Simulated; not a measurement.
One composition, many first guesses: Ge(CH3)3(OH). Multiplicity 1 throughout.

Level of theory: PBE0/def2-TZVP, restricted as run.

```json
[
 {"": "A", "start": "tetrahedral", "first stationary point": "minimum", "final structure": "same bonds, tetrahedral", "point group": "Cs", "ΔE (kcal/mol)": "0.0"},
 {"": "B", "start": "square pyramidal with the centre at the apex", "first stationary point": "minimum", "final structure": "same bonds, tetrahedral", "point group": "Cs", "ΔE (kcal/mol)": "0.0"},
 {"": "C", "start": "seesaw, trans C/C", "first stationary point": "minimum", "final structure": "same bonds, tetrahedral", "point group": "Cs", "ΔE (kcal/mol)": "0.0"},
 {"": "D", "start": "square planar, trans C/C, C/O", "first stationary point": "minimum", "final structure": "same bonds, tetrahedral", "point group": "Cs", "ΔE (kcal/mol)": "0.0"},
 {"": "E", "start": "trigonal monopyramidal, O at the apex", "first stationary point": "first-order saddle (Cs; tetrahedral; against the end: another conformation, H–C–Ge–O torsions 0/57/63/119° against 57/60/63°)", "final structure": "same bonds, tetrahedral", "point group": "Cs", "ΔE (kcal/mol)": "0.0"},
 {"": "F", "start": "square planar, trans C/C, C/O", "first stationary point": "minimum", "final structure": "same bonds, tetrahedral", "point group": "Cs", "ΔE (kcal/mol)": "0.0"},
 {"": "G", "start": "square pyramidal with the centre at the apex", "first stationary point": "minimum", "final structure": "same bonds, tetrahedral", "point group": "Cs", "ΔE (kcal/mol)": "0.0"}
]
```

A symmetric start tends to keep its symmetry and may stop on a saddle point; such points were followed down their imaginary modes. ΔE is the electronic energy of the final structure above the lowest one found. Bonds are judged by distance (1.2 times the sum of covalent radii, 1.32 for bridging hydrogen, 1.5 where pieces are held stiffly; atoms across a flat four-ring of two O, N, S or halogen bridges, and doubly bridged s-block atoms, are not joined). An optimiser finds the nearest stationary point, so a lower structure may exist.
